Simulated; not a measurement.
Reaction (formal exchange of groups at the Al–O bond): `[AlH2][O][SiH2][AlH2]` + `FC1N[SiH2]1` → `F[C@H]1N[Si@@H]1[AlH2]` + `O[SiH2][AlH2]`

Program: an electronic-structure code. Geometries: PBE0-D4/def2-TZVP. ΔE: electronic, gas phase. CCSD(T)/CBS is the MP2 limit (def2-TZVPP, def2-QZVPP) plus CCSD(T) − MP2 in def2-TZVPP, frozen cores. Functionals use def2-TZVPP. One conformer a species, not always the lowest.

```tsv
level	ΔE (kJ/mol)
BLYP-D4	147.6
r2SCAN-D4	146.2
B97M-V	151.3
r2SCAN0-D4	151.2
r2SCANh	148.3
r2SCAN0	151.2
MP2/def2-SVP	169.1
HF/def2-QZVPP	181.8
```

Q: What does CCSD(T)/CBS give? (Estimate.)

A: The calculation gave: +151.8 kJ/mol. The listed levels differ from it by -4.2, -5.6, -0.5, -0.6, -3.5, -0.6, 17.3, 30.0 kJ/mol.

Largest T1 diagnostic among the species: 0.015.

From PBE to PBE0 (25 % exact exchange), in def2-TZVPP and without D4, ΔE moves by +10.2 kJ/mol. At CCSD(T), def2-SVP lies +9.0 kJ/mol from the extrapolated value and def2-TZVPP −0.3 kJ/mol.

CCSD(T)/CBS has its own doubt, a few kJ/mol and more with outer-core shells, so smaller differences from it don't rank the levels.

Wall-clock times of runs on species here (8 to 10 atoms): BLYP-D4/def2-TZVPP single point (4 runs), 2.2 to 3 s each; PBE0-D4/def2-TZVP vibrational analysis (4 runs), 98 s to 2.8 min each. They ran on 2 to 4 threads of various Arm Neoverse processors (where recorded). Some hosts were shared, so the times are rough. The program was a development build.
